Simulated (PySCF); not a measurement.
Geometry:
```json
{"atom": "Zn1", "x (Å)": "0.991", "y (Å)": "-0.022", "z (Å)": "0.671"}
{"atom": "C2", "x (Å)": "0.268", "y (Å)": "-0.028", "z (Å)": "2.517"}
{"atom": "H3", "x (Å)": "0.303", "y (Å)": "-1.037", "z (Å)": "2.966"}
{"atom": "H4", "x (Å)": "-0.787", "y (Å)": "0.299", "z (Å)": "2.560"}
{"atom": "H5", "x (Å)": "0.836", "y (Å)": "0.629", "z (Å)": "3.198"}
{"atom": "C6", "x (Å)": "2.416", "y (Å)": "-0.017", "z (Å)": "-0.708"}
{"atom": "H7", "x (Å)": "2.946", "y (Å)": "0.951", "z (Å)": "-0.744"}
{"atom": "H8", "x (Å)": "2.025", "y (Å)": "-0.200", "z (Å)": "-1.725"}
{"atom": "H9", "x (Å)": "3.191", "y (Å)": "-0.780", "z (Å)": "-0.524"}
{"atom": "O10", "x (Å)": "-0.505", "y (Å)": "1.487", "z (Å)": "-0.268"}
{"atom": "C11", "x (Å)": "-0.505", "y (Å)": "1.545", "z (Å)": "-1.670"}
{"atom": "C12", "x (Å)": "-0.494", "y (Å)": "2.743", "z (Å)": "0.356"}
{"atom": "H13", "x (Å)": "-0.516", "y (Å)": "0.510", "z (Å)": "-2.033"}
{"atom": "H14", "x (Å)": "0.400", "y (Å)": "2.050", "z (Å)": "-2.053"}
{"atom": "H15", "x (Å)": "-1.398", "y (Å)": "2.080", "z (Å)": "-2.042"}
{"atom": "H16", "x (Å)": "0.401", "y (Å)": "3.328", "z (Å)": "0.070"}
{"atom": "H17", "x (Å)": "-1.394", "y (Å)": "3.326", "z (Å)": "0.091"}
{"atom": "H18", "x (Å)": "-0.479", "y (Å)": "2.572", "z (Å)": "1.440"}
{"atom": "O19", "x (Å)": "-0.484", "y (Å)": "-1.474", "z (Å)": "-0.369"}
{"atom": "C20", "x (Å)": "-1.778", "y (Å)": "-1.524", "z (Å)": "0.172"}
{"atom": "C21", "x (Å)": "0.073", "y (Å)": "-2.729", "z (Å)": "-0.648"}
{"atom": "H22", "x (Å)": "-2.097", "y (Å)": "-0.487", "z (Å)": "0.334"}
{"atom": "H23", "x (Å)": "-1.790", "y (Å)": "-2.060", "z (Å)": "1.138"}
{"atom": "H24", "x (Å)": "-2.476", "y (Å)": "-2.024", "z (Å)": "-0.525"}
{"atom": "H25", "x (Å)": "0.155", "y (Å)": "-3.348", "z (Å)": "0.265"}
{"atom": "H26", "x (Å)": "-0.534", "y (Å)": "-3.277", "z (Å)": "-1.392"}
{"atom": "H27", "x (Å)": "1.078", "y (Å)": "-2.559", "z (Å)": "-1.057"}
```

Geometry: PBE0-D3(BJ)/def2-SVP; GIAO absolute shieldings from PySCF, gas phase, non-relativistic, averaged over equivalent atoms.

At PBE0/pcSseg-1 (pcSseg-2 on Zn) (299 basis functions):
| atoms | σ (ppm) |
| --- | --- |
| Zn1 | 1485.0 |
| C11/C12/C20/C21 | 125.0 |
| C2/C6 | 201.5 |
| H13/H14/H15/H16/H17/H18/H22/H23/H24/H25/H26/H27 | 28.03 |
| H3/H4/H5/H7/H8/H9 | 32.23 |
| O10/O19 | 324.6 |

Q: What do these become at B3LYP/pcSseg-1 (pcSseg-2 on Zn)?

A: 
```
                                          atoms  σ at B3LYP/pcSseg-1 (pcSseg-2 on Zn)  change
                                            Zn1                                1464.2   -20.8
                                C11/C12/C20/C21                                 119.0    -6.0
                                          C2/C6                                 195.9    -5.6
H13/H14/H15/H16/H17/H18/H22/H23/H24/H25/H26/H27                                 28.12   +0.09
                              H3/H4/H5/H7/H8/H9                                 32.30   +0.07
                                        O10/O19                                 316.1    -8.5
```

The largest change is at Zn1 (Zn bonded to 2 C, 2 O). Cost: 299 basis functions.

Wall times with 27 atoms in the input: B3LYP/pcSseg-1 Zn:pcSseg-2 NMR shielding, 42 s; PBE0/pcSseg-1 Zn:pcSseg-2 NMR shielding, 55 s. They ran on 2 threads of Intel Xeon 6975P-C. The times give a sense of scale, and aren't a controlled comparison. The hosts were shared, so the times are rough.
